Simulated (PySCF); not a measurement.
Two species compared at the same levels of theory.

First species: C5H10N2.
Cartesian coordinates in Å at the GFN2-xTB level; atoms count from 1:
```
atom  x, y, z in Å
C1     2.7629   -0.1739    0.3256
C2     1.6227   -0.8529    0.4022
N3     0.3750   -0.3038    0.5601
C4    -0.8239   -1.0194    0.1203
C5    -1.9088    0.0661    0.0722
C6    -1.1859    1.2898    0.6719
N7     0.2186    1.0876    0.3745
H8     3.7040   -0.6872    0.2673
H9     2.7827    0.8999    0.3562
H10    1.6073   -1.9348    0.3908
H11   -0.6838   -1.4905   -0.8623
H12   -1.0538   -1.8022    0.8478
H13   -2.2088    0.2679   -0.9569
H14   -2.7939   -0.2033    0.6430
H15   -1.2933    1.2944    1.7596
H16   -1.5371    2.2397    0.2726
H17    0.4089    1.3346   -0.6055
```

Second species: C₃H₂FN₃.
Numbering: `[F:1][c:2]1[cH:3][n:4][cH:5][n:6][n:7]1` (hydrogens: H8 on C3; H9 on C5)

Levels: wB97X-D/def2-SVPD for HOMO energy, LUMO energy, HOMO–LUMO gap and static isotropic polarisability; TDDFT wB97X-D/def2-SVPD for lowest singlet excitation; TDA wB97X-D/def2-SVPD for lowest triplet excitation (Tamm–Dancoff). Geometries: GFN2-xTB. Each structure is a single optimised conformer of the isolated species, non-relativistic unless stated; the electronic structure was computed with PySCF and density fitting.

(1) Which of the two has the higher HOMO energy, and by how much?

(2) Which has the higher HOMO–LUMO gap?

(3) Which has the higher LUMO energy?

(4) Which has the higher T1 energy?

(5) Which has the higher S1 energy?

(6) Which has the higher static isotropic polarisability?

Results:

(1) The first: -7.26 eV against -9.40 eV, a difference of 2.14 eV.

(2) The first: 9.41 eV against 8.61 eV, a difference of 0.80 eV.

(3) The first: 2.15 eV against -0.79 eV, a difference of 2.94 eV.

(4) The first: 4.02 eV against 2.61 eV, a difference of 1.41 eV.

(5) The first: 5.36 eV against 3.26 eV, a difference of 2.10 eV.

(6) The first: 77.8 au against 52.2 au, a difference of 25.6 au.

On the first: The vertical singlet–triplet gap S1 − T1 is 1.34 eV (TDDFT singlet less Tamm–Dancoff triplet; S1: HOMO→LUMO, weight 0.87; T1: HOMO→LUMO+1, weight 0.56). The polarisability is 11.53 Å³ as a volume (1 au = 0.148185 Å³), or 1.44 au for each of the 54 electrons.

On the second: The principal polarisabilities are 32.8, 57.4 and 66.5 au; their mean is the isotropic value. The polarisability is 7.74 Å³ as a volume (1 au = 0.148185 Å³), or 1.04 au for each of the 50 electrons.

Run times: of two timed runs behind this (TDDFT wB97X-D/def2-SVPD; inputs of 9 to 17 atoms), the shorter needed 15 s of wall time and the longer 1.9 min, on one thread of Arm Neoverse V2 (where recorded). Some hosts were shared with other jobs, which can slow a run.
